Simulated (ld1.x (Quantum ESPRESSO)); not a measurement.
**zirconium (Zr): RRKJ pseudisation with LDA (PZ), scalar-relativistic reference atom.**

ld1.x (Quantum ESPRESSO) 7.5 input, shortened:

```
&input
   title='Zr', zed=40., rel=1, dft='PZ', iswitch=3,
   config='[Kr] 4d2 5s1.75 5p0.25'
 /
 &inputp
   pseudotype=2, tm=.false., lloc=-1, rcloc=1.95,
   nlcc=.false.
 /
3
5S  1  0   1.75   0.00  3.35  3.35  0.0
5P  2  1   0.25   0.00  3.00  3.00  0.0
4D  3  2   2.00   0.00  2.50  2.50  0.0
 &test
   configts(1)='4d2 5s1.75 5p0.25'
 /
```

All-electron outer shells of the reference configuration (LDA (PZ), scalar-relativistic, ld1.x):

```json
{"shell": "4s", "level (eV)": "-54.83", "outermost node (bohr)": "0.55", "outermost maximum (bohr)": "1.08"}
{"shell": "4p", "level (eV)": "-32.82", "outermost node (bohr)": "0.56", "outermost maximum (bohr)": "1.17"}
{"shell": "5s", "level (eV)": "-4.79", "outermost node (bohr)": "1.47", "outermost maximum (bohr)": "3.11"}
{"shell": "4d", "level (eV)": "-4.01", "outermost node (bohr)": "0.58", "outermost maximum (bohr)": "1.61"}
{"shell": "5p", "level (eV)": "-1.72", "outermost node (bohr)": "1.70", "outermost maximum (bohr)": "4.10"}
```

**Question.** Does this generation succeed?

**Answer.** No. ld1.x (Quantum ESPRESSO) 7.5 stopped with "compute_phi: phi has nodes before r_c": the RRKJ expansion in Bessel functions gave a pseudo-wave with a node inside its radius. Before that it printed "This function has    1 nodes for 0 < r <    3.357".

Timing: the calculation behind this lasted 0.14 s of wall time on one thread (processor not recorded).
